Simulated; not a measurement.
Trial structure: Cl2H5Si3 (charge +1), drawn as [SiH3][SiH2][Si+](Cl)Cl.

```xyz
10

Si    -1.6197     0.4886     0.3431
Cl     1.7131     2.1754    -1.1572
Cl     3.6949    -0.8480    -0.8613
Si     1.8774     0.1605    -0.6121
Si     0.1136    -0.9144     0.2356
H     -2.7853    -0.2130     0.9007
H     -1.2685     1.6280     1.2035
H     -1.9339     0.9754    -1.0083
H     -0.2289    -2.0529    -0.6293
H      0.4373    -1.3995     1.5853
```
Charge +1, spin multiplicity 1.

### Question
Does this structure survive relaxation with PBE0-D3(BJ)/def2-TZVP, restricted as run, and what comes out?

### Answer
After 7 energy evaluations the energy has fallen by 15.6 kcal/mol and the intended bonds are there. The end point (Cs): not proven a minimum (small imaginary modes left: 21i cm⁻¹).

Final geometry:
Distances (Å): Si1–Si5 2.354, Si1–H6 1.479, Si1–H7 1.481, Si1–H8 1.481, Cl2–Si4 1.980, Cl3–Si4 1.977, Si4–Si5 2.358, Si5–H9 1.486, Si5–H10 1.486; angles (°): Si5–Si1–H6 105.9, Si5–Si1–H7 106.0, Si5–Si1–H8 106.0, H6–Si1–H7 113.0, H6–Si1–H8 113.0, H7–Si1–H8 112.2, Cl2–Si4–Cl3 113.5, Cl2–Si4–Si5 123.2, Cl3–Si4–Si5 123.3, Si1–Si5–Si4 107.2, Si1–Si5–H9 119.1, Si1–Si5–H10 119.1, Si4–Si5–H9 98.0, Si4–Si5–H10 98.0, H9–Si5–H10 110.6.

Another start of this set ends 11.8 kcal/mol lower at this level (Cl[Si@H]1[SiH2][SiH2][Cl+]1; C1). Bonds are judged by distance (1.2 times the sum of covalent radii, 1.32 for bridging hydrogen, 1.5 where pieces are held stiffly; atoms across a flat four-ring of two O, N, S or halogen bridges, and doubly bridged s-block atoms, are not joined).
